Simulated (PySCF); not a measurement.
**Worked example: entropy of an ideal gas**

3,4-difluoro-2H-oxete (C3H2F2O), SMILES FC1=C(F)OC1.

Geometry optimised at B3LYP-D3(BJ)/def2-SVP.

B3LYP-D3(BJ)/def2-SVP (PySCF 2.14.0) gives the harmonic wavenumbers 254, 283, 306, 490, 593, 719, 776, 904, 1004, 1095, 1107, 1208, 1320, 1421, 1476, 1891, 3078, 3152 cm⁻¹ and the rotational temperatures 0.2632, 0.1774, 0.1075 K. The molar mass is 92.04 g/mol, the symmetry number 1, the spin multiplicity 1.

Problem. Work out the entropy at 298.15 K and 1 atm in the rigid-rotor, harmonic-oscillator model.

Solution. 
Translation (Sackur–Tetrode at 1 atm): S = R[1.5 ln M + 2.5 ln T − 1.16487] = 165.1 J/(mol K).
Rotation: q = (√π/σ) T^1.5/√(θA θB θC) = 129000, S = R[ln q + 3/2] = 110.3 J/(mol K).
Vibration: with u = 1.4388 ν/T, each mode gives R[u/(e^u − 1) − ln(1 − e^−u)]:
```json
[
 {"ν (cm⁻¹)": "254", "modes": "1", "u": "1.23", "S (J/(mol K))": "7.12"},
 {"ν (cm⁻¹)": "283", "modes": "1", "u": "1.37", "S (J/(mol K))": "6.34"},
 {"ν (cm⁻¹)": "306", "modes": "1", "u": "1.48", "S (J/(mol K))": "5.79"},
 {"ν (cm⁻¹)": "490", "modes": "1", "u": "2.36", "S (J/(mol K))": "2.86"},
 {"ν (cm⁻¹)": "593", "modes": "1", "u": "2.86", "S (J/(mol K))": "1.93"},
 {"ν (cm⁻¹)": "719", "modes": "1", "u": "3.47", "S (J/(mol K))": "1.19"},
 {"ν (cm⁻¹)": "776", "modes": "1", "u": "3.74", "S (J/(mol K))": "0.95"},
 {"ν (cm⁻¹)": "904", "modes": "1", "u": "4.36", "S (J/(mol K))": "0.58"},
 {"ν (cm⁻¹)": "1004", "modes": "1", "u": "4.84", "S (J/(mol K))": "0.39"},
 {"ν (cm⁻¹)": "1095", "modes": "1", "u": "5.28", "S (J/(mol K))": "0.27"},
 {"ν (cm⁻¹)": "1107", "modes": "1", "u": "5.34", "S (J/(mol K))": "0.25"},
 {"ν (cm⁻¹)": "1208", "modes": "1", "u": "5.83", "S (J/(mol K))": "0.17"},
 {"ν (cm⁻¹)": "1320", "modes": "1", "u": "6.37", "S (J/(mol K))": "0.11"},
 {"ν (cm⁻¹)": "1421", "modes": "1", "u": "6.86", "S (J/(mol K))": "0.07"},
 {"ν (cm⁻¹)": "1476", "modes": "1", "u": "7.12", "S (J/(mol K))": "0.05"},
 {"ν (cm⁻¹)": "1891", "modes": "1", "u": "9.13", "S (J/(mol K))": "0.01"}
]
```
The stiffer modes add less than 0.005 each. Sum 28.1 J/(mol K).
Spin: R ln 1 = 0.0 J/(mol K).
Total 303.5 J/(mol K); the program's own thermochemistry gives 303.6. Translation makes up 54 % and vibration 9 %. Anharmonicity, hindered rotation and orbital degeneracy are left out.
